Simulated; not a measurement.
Species: the actinium ion Ac38+. Configuration: [Kr] 4d10 4f5. Calculated with a radial shooting solver on a logarithmic mesh with Libxc functionals: scalar-relativistic Kohn-Sham, r2SCAN, spin-polarised, spherical densities, finite nucleus; open shells are filled with parallel spins first (spin-orbit coupling, left out, can overturn this in heavy ions); meta-GGA in the generalised Kohn-Sham scheme; Fermi nuclear charge, rms radius 5.6697 fm.

Normalised radial functions P(r) = r R(r), r in bohr:

| r | 4f down |
|---|---|
| 0.0005648 | 0.0000 |
| 0.0008291 | 0.0000 |
| 0.001217 | 0.0000 |
| 0.001787 | 0.0000 |
| 0.002624 | 0.0000 |
| 0.003852 | 0.0000 |
| 0.005656 | 0.0000 |
| 0.008303 | 0.0002 |
| 0.01219 | 0.0008 |
| 0.0179 | 0.0030 |
| 0.02628 | 0.0111 |
| 0.03889 | 0.0401 |
| 0.05709 | 0.1275 |
| 0.08382 | 0.3532 |
| 0.1231 | 0.8114 |
| 0.1807 | 1.4486 |
| 0.2652 | 1.8613 |
| 0.3894 | 1.5416 |
| 0.5717 | 0.6925 |
| 0.8394 | 0.1275 |
| 1.232 | 0.0062 |
| 1.809 | 0.0000 |

4f down (empty): eigenvalue -1623.7 eV, 0 radial nodes, <r> = 0.327 bohr, 90 % of the charge inside 0.491 bohr.

Time and hardware: the calculation behind this needed 0.19 s of wall time on one thread (processor not recorded).
